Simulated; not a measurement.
All-electron atom: Mo+ in [Kr] 4d5.

Method: Dirac Kohn-Sham, PBE, spin-unpolarised, spherical densities, point nucleus; open shells are shared between the two j in proportion to 2j + 1; computed with a radial shooting solver on a logarithmic mesh with Libxc functionals.

Energy parts (hartree):
part                       energy
total                 -4048.94892
kinetic                4198.48666
electron-nucleus      -9772.82077
Hartree                1648.94002
exchange-correlation   -123.55483

Orbitals (lengths in bohr, moments of r in powers of bohr; r(max) is where P^2 peaks; r(90%) holds 90 % of the orbital's charge):
| orbital | occ. | eigenvalue (hartree) | r(90%) | <r> | r(max) | small-component weight |
|---|---|---|---|---|---|---|
| 1s1/2 | 2 | -728.3687 | 0.0630 | 0.03516 | 0.02287 | 2.35e-02 |
| 2s1/2 | 2 | -103.0591 | 0.237 | 0.1534 | 0.1297 | 4.81e-03 |
| 2p1/2 | 2 | -94.82599 | 0.214 | 0.1308 | 0.1009 | 4.82e-03 |
| 2p3/2 | 4 | -90.90983 | 0.220 | 0.1353 | 0.1048 | 4.66e-03 |
| 3s1/2 | 2 | -17.74736 | 0.634 | 0.4287 | 0.3838 | 1.28e-03 |
| 3p1/2 | 2 | -14.61471 | 0.640 | 0.4233 | 0.3710 | 1.23e-03 |
| 3p3/2 | 4 | -13.97000 | 0.656 | 0.4339 | 0.3803 | 1.19e-03 |
| 3d3/2 | 4 | -8.43366 | 0.661 | 0.4132 | 0.3211 | 1.07e-03 |
| 3d5/2 | 6 | -8.31161 | 0.666 | 0.4167 | 0.3238 | 1.06e-03 |
| 4s1/2 | 2 | -2.61220 | 1.62 | 1.109 | 0.9899 | 2.88e-04 |
| 4p1/2 | 2 | -1.72590 | 1.81 | 1.218 | 1.056 | 2.40e-04 |
| 4p3/2 | 4 | -1.63498 | 1.86 | 1.249 | 1.081 | 2.30e-04 |
| 4d3/2 | 2 | -0.38748 | 3.06 | 1.879 | 1.374 | 1.12e-04 |
| 4d5/2 | 3 | -0.37957 | 3.10 | 1.902 | 1.387 | 1.09e-04 |

The highest occupied level is 4d5/2 at -10.329 eV. For comparison, the ionisation energy in NIST's Atomic Spectra Database is 16.2 eV (semi-empirical). In exact Kohn-Sham theory the highest level is minus the ionisation energy, but local and semilocal functionals leave it too shallow, through self-interaction and a potential that decays too fast; potentials with the right tail come closer. Summed over all electrons, <r^2> = 39.34 bohr^2, which gives a Langevin (diamagnetic) susceptibility term of -31.2 x 10^-6 cm^3/mol. The density falls to 0.001 e/bohr^3 at r = 4.01 bohr.

Beside tabulated values, note that spin-unpolarised runs miss the spin-polarisation part of the exchange energy of open shells.

Time and hardware: the run behind this took 0.14 s (wall time) on one thread (processor not recorded).
